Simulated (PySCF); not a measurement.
Work out the structure from these simulated measurements.

Formula: C6H6N2S.

| Item | Value |
| --- | --- |
| Dipole | 3.78 D [B3LYP/def2-SVPD] |
| UV, first state | lowest singlet excitation: 2.71 eV (457 nm, f = 0.004) [TDDFT B3LYP/def2-SVPD] |
| 1H NMR | chemical shifts (computed TMS as zero) by class: 8.84 (2 H), 7.50 (2 H), 6.59 (1 H), 6.32 (1 H) ppm [GIAO PBE0/pcSseg-1] |
| Triplet | lowest triplet excitation (Tamm–Dancoff): 2.40 eV [TDA B3LYP/def2-SVPD] |
| Rotational structure | rotational constants A, B, C: 3.191, 0.932, 0.746 GHz [PBE0-D3(BJ)/def2-SVP] |
| NMR, other nuclei | isotropic shieldings of nuclei other than C and H, by class: -108 (1 N), 120 (1 N), 115 (1 S) ppm [GIAO PBE0/pcSseg-1] |
| UV, strongest line | among the 10 lowest singlet transitions: S9 at 5.44 eV (228 nm, f = 0.164) [TDDFT B3LYP/def2-SVPD] |
| Polarisability | 110.2 au [B3LYP/def2-SVPD] |
| 13C NMR | chemical shifts (computed TMS as zero) by class: 206.6 (1 C), 156.1 (2 C), 148.1 (1 C), 124.8 (2 C) ppm [GIAO PBE0/pcSseg-1] |
| Valence photoelectron | vertical ionisation energy: 8.43 eV [ΔSCF B3LYP/def2-SVPD] |

Gas-phase values; electronic properties from PySCF, density fitting. Levels stand in brackets. One conformer (not necessarily the lowest) at the PBE0-D3(BJ)/def2-SVP geometry, without solvent, vibrations or thermal averaging. NMR values are class means; diastereotopic atoms form classes of their own.

Q: What is the compound? Reason from the data.

A: Numbering: `[NH2:1][C:2](=[S:3])[c:4]1[cH:5][cH:6][n:7][cH:8][cH:9]1`. Its formula, C6H6N2S, gives 5 degrees of unsaturation: 1 ring and 4 π bonds in the structure found (Kekulé form). 6 carbons fall into 4 classes; from least to most shielded: thiocarbonyl carbon [C2] (206.6 ppm), aromatic CH next to a ring nitrogen [C6/C8] (156.1 ppm, 2 C), substituted aromatic carbon [C4] (148.1 ppm), aromatic CH carbon [C5/C9] (124.8 ppm, 2 C, up to 11.5 ppm apart in this geometry). Hydrogen classes from least to most shielded: 2 H on 2 like atoms (aromatic CH next to a ring nitrogen), C6/C8 (8.84 ppm), 2 H on 2 aromatic CH carbons, C5/C9 (7.50 ppm, a mean of values up to 1.1 ppm apart in this geometry), 1 H on a nitrogen bound to a thiocarbonyl carbon, N1 (6.59 ppm), 1 H on a nitrogen bound to a thiocarbonyl carbon, N1 (6.32 ppm). The other shieldings belong to: -108 ppm, pyridine-type nitrogen [N7]; 120 ppm, nitrogen bound to a thiocarbonyl carbon [N1]; 115 ppm, thiocarbonyl sulfur [S3]. S1 is mainly HOMO→LUMO (weight 0.97); the largest Löwdin shares of the orbital it empties are 0.76 on the thiocarbonyl sulfur and 0.11 on the thiocarbonyl carbon, of the orbital it fills 0.20 on the thiocarbonyl sulfur, 0.20 on the thiocarbonyl carbon, 0.12 on the substituted aromatic carbon and 0.11 on the pyridine-type nitrogen. The optimised geometry has point group C1 and is an asymmetric top. Structure: `NC(=S)C1=CC=NC=C1`. Computed isomers that give other values at the same levels: `Nc1csc2cc[nH]c12` (rotational constant A: 2.096 GHz; this holds for the one conformer computed); `NC(=S)c1cccnc1` (13C chemical shifts (computed TMS as zero) by class: 204.9 (1 C), 158.6 (1 C), 147.5 (1 C), 146.0 (1 C), 137.0 (1 C), 128.1 (1 C) ppm). The assignments are read from this structure; whether some other isomer fits the data as well wasn't checked.

Shape of the structure used: `[NH2:1][C:2](=[S:3])[c:4]1[cH:5][cH:6][n:7][cH:8][cH:9]1`: N1–C2–C4–C5 -151°, H–N1–C2–S3 -2°, H–N1–C2–S3 -169°.

Wall times with 15 atoms in the input: PBE0/pcSseg-1 NMR shielding (2 runs), 26 to 30 s each; PBE0-D3(BJ)/def2-SVP geometry optimisation (2 runs), 64 s to 3 min each; TDDFT B3LYP/def2-SVPD, 3.3 min. They ran on one thread of Arm Neoverse N1 (where recorded). The times give a sense of scale, and aren't a controlled comparison. Some hosts were shared with other jobs.
